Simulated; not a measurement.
Isolated molecules relaxed with PBE0-D4/def2-TZVP; ΔE leaves out vibrations. CCSD(T)/CBS is the MP2 limit (def2-TZVPP, def2-QZVPP) plus CCSD(T) − MP2 in def2-TZVPP, frozen cores. DFT in def2-TZVPP. B3LYP here is the variant with VWN-RPA as its local correlation; programs differ in this. Each species was taken in one conformer, which may not be the lowest.

Consider the ligand exchange at the Si–C bond: `C=C([SiH3])C[SiH3]` + `CCB(O)S` → `CCB(S)O[SiH3]` + `C=C(C)[SiH3]`.

(1) Is it downhill or uphill in electronic energy at CCSD(T)/CBS, and by how much? (Estimate.)

(2) What do these levels give: PBE-D4, PBE0-D4, B3LYP-D4, ωB97M-V, B2PLYP, r2SCAN, B3LYP, CCSD/def2-TZVPP, HF/def2-QZVPP, MP2/def2-QZVPP, HF/CBS(def2), MP2/CBS(def2)? (Estimate.)

Largest T1 diagnostic among the species: 0.012.

## Answers

(1) The program gave: Downhill: ΔE = -0.95 eV.

(2) The calculation gave: PBE-D4 -0.80, PBE0-D4 -0.85, B3LYP-D4 -0.98, ωB97M-V -0.93, B2PLYP -1.00, r2SCAN -0.93, B3LYP -1.00, CCSD/def2-TZVPP -0.98, HF/def2-QZVPP -1.21, MP2/def2-QZVPP -0.96, HF/CBS(def2) -1.21, MP2/CBS(def2) -0.95 eV.

In def2-TZVPP, CCSD(T) changes the Hartree–Fock value by +0.25 eV (the triples alone add +0.03 eV) and MP2 changes it by +0.24 eV. From PBE to PBE0 (25 % exact exchange), in def2-TZVPP and without D4, ΔE moves by −0.05 eV.

Wall times of runs on species here: CCSD(T)/def2-TZVPP single point (4 runs), 6 s to 10 min each. They ran on 2 to 4 threads of various AMD EPYC, Arm Neoverse and Intel Xeon processors, plus one NVIDIA H100 GPU for one of the runs. Shared hosts and GPUs; development build.
